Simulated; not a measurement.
Reactions of CH4ClNSi, SMILES `[SiH3]N=CCl`.

Program: an electronic-structure code. Geometries: PBE0-D4/def2-TZVP. ΔE: electronic, gas phase. CBS: MP2 limit from def2 TZ/QZ plus the TZ coupled-cluster correction, frozen cores. This one scheme is used for every species, atoms too. Double bonds are as drawn, so ΔE can hold a change between cis and trans. Open shells (•) are unrestricted, without spin–orbit coupling. Spin–orbit coupling would lower the free atoms: a little for C, Cl, Si. Each species was taken in one conformer, which may not be the lowest.

Q: Order these by ΔE at CCSD(T)/CBS, lowest first. (Best estimate.)
A. `[SiH3]/N=C/Cl` + H–F → `F/C=N/[SiH3]` + HCl
B. `[SiH3]/N=C/Cl` + `OB[SiH3]` → `[SiH3]BO[SiH3]` + `N=CCl`
C. `[SiH3]/N=C/Cl` → `N=CCl` + `[SiH2]`
D. `[SiH3]/N=C/Cl` → C• + Cl• + 4 H• + N• + Si•
E. `[SiH3]/N=C/Cl` → `Cl[SiH]1CN1`
F. `[SiH3]/N=C/Cl` + `O=COCO` → `O=C([SiH3])OCO` + `N=CCl`
G. `[SiH3]/N=C/Cl` + `[NH2][Al]([NH2])[F]` → `[NH2][Al]([F])[NH][SiH3]` + `N=CCl`
H. `[SiH3]/N=C/Cl` → `C=N[SiH2]Cl`

A: H (-139.1 kJ/mol), E (-76.4 kJ/mol), B (-36.3 kJ/mol), G (-12.0 kJ/mol), A (-3.7 kJ/mol), F (+59.9 kJ/mol), C (+281.0 kJ/mol), D (+2693.2 kJ/mol).

Largest T1 diagnostic: 0.015, for `O=C([SiH3])OCO`.

Wall-clock times of runs on species here (2 to 12 atoms): PBE0-D4/def2-TZVP relaxation (14 runs), 0.65 s to 2 min each; PBE0-D4/def2-TZVP vibrational analysis (13 runs), 0.9 s to 4.2 min each. They ran on 2 to 4 threads of various AMD EPYC, Arm Neoverse and Intel Xeon processors (where recorded). Some hosts were shared, so the times are rough. The program was a development build.
